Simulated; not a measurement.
Question: Lr LXVII, configuration [Kr] 4d1. Calculated with a radial shooting solver on a logarithmic mesh with Libxc functionals: Dirac Kohn-Sham, PBE, spin-unpolarised, spherical densities, finite nucleus; open shells fill j = l - 1/2 first; Fermi nuclear charge, rms radius 5.95 fm (estimated from 0.836 A^(1/3) + 0.57 fm). Some entries of the table are withheld. Estimate them.

orbital,occ.,eigenvalue (eV),<r> (bohr)
1s1/2,2,-157394.6,0.01143
2s1/2,2,-34063.70,0.04700
2p1/2,2,-33175.33,0.03729
2p3/2,4,-26333.42,0.04910
3s1/2,2,-11783.83,0.1218
3p1/2,2,(1),0.1133
3p3/2,4,(2),0.1333
3d3/2,4,-9093.494,0.1140
3d5/2,6,-8774.950,0.1196
4s1/2,2,-5621.647,0.2445
4p1/2,2,-5438.069,(3)
4p3/2,4,-4864.264,(4)
4d3/2,1,-4593.148,0.2540
4d5/2,0,-4481.941,0.2615
5s1/2,0,-3274.009,0.4150
5p1/2,0,(5),0.4125
5p3/2,0,(6),0.4498

Answer: 
(1) 3p1/2 eigenvalue (eV): -11379.75
(2) 3p3/2 eigenvalue (eV): -9704.012
(3) 4p1/2 <r> (bohr): 0.2389
(4) 4p3/2 <r> (bohr): 0.2678
(5) 5p1/2 eigenvalue (eV): -3183.801
(6) 5p3/2 eigenvalue (eV): -2924.726

Cost: the calculation behind this took 0.1 s (wall time) on one thread (processor not recorded).
